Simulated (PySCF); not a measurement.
CH$_{4}$Si, triplet, geometry from GFN2-xTB (a higher spin typed on purpose: for a closed-shell molecule this is an excited state).

PySCF was given this input:
```python
from pyscf import gto, scf, dft

mol = gto.M(
    atom='''
C    -1.224579   -0.019063    0.101619
Si    0.604206   -0.025438   -0.112974
H    -1.696825    0.429454    0.962889
H    -1.911557   -0.452552   -0.603811
H     1.313583   -0.810231    0.892578
H     1.183391    1.303841   -0.279739
''',
    basis='3-21g',
    charge=0,
    spin=2,
    verbose=4,
)

mf = dft.UKS(mol)
mf.xc = 'r2scan'
mf.kernel()
mf.analyze()
```

**Question.** Estimate the <S^2> that PySCF with R2SCAN/3-21G returns for this input.

**Answer.** 2.004

**Question.** What total energy does R2SCAN/3-21G give?

**Answer.** -328.0553 Eh

**Question.** Give the nuclear repulsion energy at the level R2SCAN/3-21G.

**Answer.** 49.3272 Eh

**Question.** Predict the dipole moment from R2SCAN/3-21G.

**Answer.** 0.69 D

**Question.** Predict the number of basis functions from R2SCAN/3-21G.

**Answer.** 30

These values belong to the state on which the SCF converged, which isn't shown to be the lowest.
